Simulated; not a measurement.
A series at Si: from `C[Si](F)(F)F`, ligands are replaced one by one, each step taking up H₂ and setting free H–F; n counts the steps. PBE0-D4/def2-TZVP geometries.

CBS adds triple-zeta CCSD(T) − MP2 to the MP2 limit, frozen cores; atoms without spin–orbit coupling. 

```csv
n,molecule,"atomization energy, CCSD(T)/CBS (kJ/mol)"
0,`C[Si](F)(F)F`,3435.0
1,`C[SiH](F)F`,3158.9
2,`C[SiH2]F`,?
3,`C[SiH3]`,2633.9
```

Problem. By hand: fit a straight line y = ȳ + b (n − n̄) to the 3 given rows and predict n = 2.

Solution. n̄ = 1.333, ȳ = 3075.93; Σ(n − n̄)(y − ȳ) = -1243.13, Σ(n − n̄)² = 4.667, so b = -266.37 kJ/mol a step. Prediction: 3075.93 + (-266.37) × (0.667) = 2898.3 kJ/mol.

Problem. By hand: compare with the computed value, 2885.6 kJ/mol, and give the steps along the whole series.

Solution. The line misses by -12.7 kJ/mol (computed minus predicted). Steps: -276.1, -273.3, -251.7 kJ/mol.

The steps differ by up to 24.4 kJ/mol, small against a whole step but well beyond the method's doubt, so the ligands' effects don't simply add. The miss is 1.6 % of the series' range. The energies themselves are unsure by some kJ/mol a bond, though much of that is common to the series.

Wall times of runs on species here (8 atoms): PBE0-D4/def2-TZVP relaxation (4 runs), 2.9 to 25 s each; PBE0-D4/def2-TZVP vibrational analysis (4 runs), 18 s to 2.1 min each. They ran on 2 to 4 threads of AMD EPYC 7R13 or Arm Neoverse V2 (where recorded). Some hosts were shared, so the times are rough. The program was a development build.
